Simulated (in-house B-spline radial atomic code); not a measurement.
## RPA correlation on LDA exchange-only: neutral francium

Configuration [Rn] 7s1, highest spin, mean-field start LDA exchange-only. Computed with a B-spline radial code for spherical atoms: all electrons, scalar-relativistic (spin-free one-electron X2C), finite nucleus, each spin shell either full or empty, empty states to l = 9 with an (l + 1/2)⁻⁴ tail; G0W0 by contour deformation at full frequency.

Without the two-electron picture change, the correlation of inner shells comes somewhat too large for so heavy an element.

RPA overbinds a lone outer s electron by self-correlation, and G0W0 tends to as well.

The highest G0W0 level has too low a weight to be given.

Command:
```bash
python run_gw.py task.json out
```
Settings (radii: box in bohr, nucleus in fm):
```
Z                        87
electrons                87
configuration            [Rn] 7s1
hamiltonian              x2c
method                   lda,
lmax                     9
rms_radius               5.6951
spin_polarised           True
box_radius               40
intervals                72
ion_configuration        [Xe] 4f14 5d10 6s2 6p6
```

Time taken, with all properties: 16 s on 1 thread of Intel(R) Xeon(R) Platinum 8488C (shared host).

Energies (hartree):

```csv
term,value
mean-field total,-24242.08756
Hartree-Fock functional on these orbitals,-24258.51644
direct second order,-8.858
second-order exchange,2.1827
SOSEX correction,2.0531
```

Q: What is the RPA correlation energy, and what remains with SOSEX?

A: RPA gives -7.7718 hartree (-2.43 eV per electron); RPA + SOSEX gives -5.7187, and the second-order doubles -6.6754 hartree (no singles). SOSEX takes back 26 % of the RPA value.

Q: What does it cost to remove one electron (to [Xe] 4f14 5d10 6s2 6p6) by differences of total energies, each species on its own start (correlation terms add to the Hartree-Fock functional)?

A: LDA exchange-only 3.740 eV, Hartree-Fock functional 3.571 eV, + RPA 4.437 eV, + RPA + SOSEX 4.016 eV, + second order 4.464 eV. Tabulated: 4.073 eV (NIST, measured); the calculation leaves out spin-orbit coupling, Breit and QED terms, and what these don't explain is the method's own error.
